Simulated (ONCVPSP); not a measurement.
# tantalum (Ta) ONCV: all-electron and pseudo phase curves

- Element: tantalum
- Generator: ONCVPSP 4.0.1
- Type: optimised norm-conserving Vanderbilt (ONCV)
- Functional: PBEsol
- Relativity: scalar-relativistic
- Frozen core: [Kr] 4d10
- Valence charge: 27
- Reference configuration: 4f14 5s2 5p6 5d3 (charge +2)
- Partial waves: 5s: rc 1.70 bohr, ncon 4, nbas 8, qcut 8.4 1/bohr, 3 projectors, debl 1.6 Ha; 5p: rc 1.55 bohr, ncon 4, nbas 7, qcut 7.3 1/bohr, 2 projectors, debl 3.3 Ha; 5d: rc 2.50 bohr, ncon 4, nbas 9, qcut 6.1 1/bohr, 1 projector; 4f: rc 1.15 bohr, ncon 4, nbas 8, qcut 14.1 1/bohr, 1 projector
- Local potential: polynomial inside 0.75 bohr (lpopt 5, dvloc0 0 Ha)
- Core correction: none

In the s channel the program set the typed energies aside and used -3.256, 0.250, 1.850 Ha.

The phase is arctan(r·R′/R) of the radial function R(r), unwrapped; energies in Ha, scanned from -5 to 5 Ha. A pole is an energy at which the radial function vanishes at the test radius. The pseudo phase is shifted by a multiple of π to meet the all-electron one at the reference energy, and phase errors are pseudo minus all-electron; the curves can meet again beyond the range given. Levels narrower than the energy grid can be missing from the lists of poles.

**Question.** For each channel, where are the poles, and over which energies does the pseudopotential scatter like the atom?

**Answer.**

| channel | radius (bohr) | reference energy (Ha) | poles, all-electron | poles, pseudo | unbroken range about the reference energy with phases within 0.05 rad | phase error 1 Ha above the reference energy (rad) |
| --- | --- | --- | --- | --- | --- | --- |
| s | 1.73 | -3.26 | -2.76 | -2.76 | the whole range | -0.000 |
| p | 1.58 | -2.02 | -0.54 | -0.54 | the whole range | -0.000 |
| d | 2.55 | -0.67 | -0.30, 3.22 | -0.30, 2.29, 4.05 | below 0.6 | -0.008 |
| f | 1.17 | -1.48 | -0.93 | -0.90 | below 0.6 | +0.017 |

Note: ghosts flagged at negative energy: s at -426.1 eV; GHOST(+) flagged for p at 13.3 eV, d at 68.4 eV. A true bound ghost makes a file unfit for plane-wave use.

Phases in the p channel:

| E (Ha) | all-electron | pseudo |
| --- | --- | --- |
| -4.96 | 1.156 | 1.155 |
| -4.48 | 1.074 | 1.074 |
| -4.00 | 0.936 | 0.935 |
| -3.52 | 0.658 | 0.657 |
| -3.04 | 0.042 | 0.041 |
| -2.56 | -0.751 | -0.752 |
| -2.08 | -1.173 | -1.173 |
| -1.60 | -1.370 | -1.370 |
| -1.12 | -1.482 | -1.482 |
| -0.64 | -1.557 | -1.557 |
| -0.16 | -1.616 | -1.616 |
| 0.32 | -1.667 | -1.667 |
| 0.80 | -1.717 | -1.717 |
| 1.28 | -1.772 | -1.772 |
| 1.76 | -1.840 | -1.840 |
| 2.24 | -1.932 | -1.931 |
| 2.72 | -2.075 | -2.073 |
| 3.20 | -2.331 | -2.325 |
| 3.68 | -2.834 | -2.819 |
| 4.16 | -3.536 | -3.517 |
| 4.64 | -4.007 | -3.995 |

Run time: the ONCVPSP run behind this took 6.1 s of wall time on one thread (processor not recorded).
